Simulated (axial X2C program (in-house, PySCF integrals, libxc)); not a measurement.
RgCl⁻ with a deliberately poor setting

Computed with an axial X2C code built on PySCF integrals.

Input:
```json
{"zs": [111, 17], "q": -1, "bas": ["dyall-av2z", "dyall-av2z"], "levels": ["PBE0", "HF", "r2SCAN0", "BLYP"], "cc": false, "r0": 2.2, "npts": 10, "nst": 2, "ntry": 6, "opt": {"ecut": 3.0}}
```
```bash
python so2c_b.py task.json out
```

Keys: zs atomic numbers; q charge; bas basis sets; levels methods; cc coupled cluster on or off; r0 starting distance in Å; npts points on the curve; nst determinants followed; ntry starts of the search; ecut virtual cutoff in hartree. HF also brings MP2.

Task: One numerical setting was spoiled on purpose. Which, and what came out?

Result: Virtual space cut too low. States: spin-free M_S = 1/2, Λ = 0; 2c Ω = 1/2. The apparent results, which are not to be taken for properties of RgCl⁻:

```
Hamiltonian    level  points converged  Re (Å)  ωe (cm⁻¹)  De (eV)  curve-fit residual (μEh)
  spin-free     PBE0          10 of 10   2.515        222     1.46                       1.3
  spin-free       HF          10 of 10   2.635        155     0.62                      0.17
  spin-free      MP2          10 of 10   2.455        273     1.55                     0.094
  spin-free  r2SCAN0          10 of 10   2.505        228     1.49                       2.1
  spin-free     BLYP          10 of 10   2.661        167     1.40                       1.7
         2c     PBE0          10 of 10   2.535        196     1.07                       1.2
         2c       HF          10 of 10   2.788        111     0.46                      0.17
         2c      MP2          10 of 10   2.515        199     1.06                      0.31
         2c  r2SCAN0          10 of 10   2.509        210     1.22                       2.3
         2c     BLYP          10 of 10   2.694        152     0.99                       1.6
```

Cost: 11 timed runs behind this (inputs of 2 atoms) took 5.2 to 97 s of wall time each (median 19 s), on one thread of Arm Neoverse N1. The hosts were shared, so the times are rough.
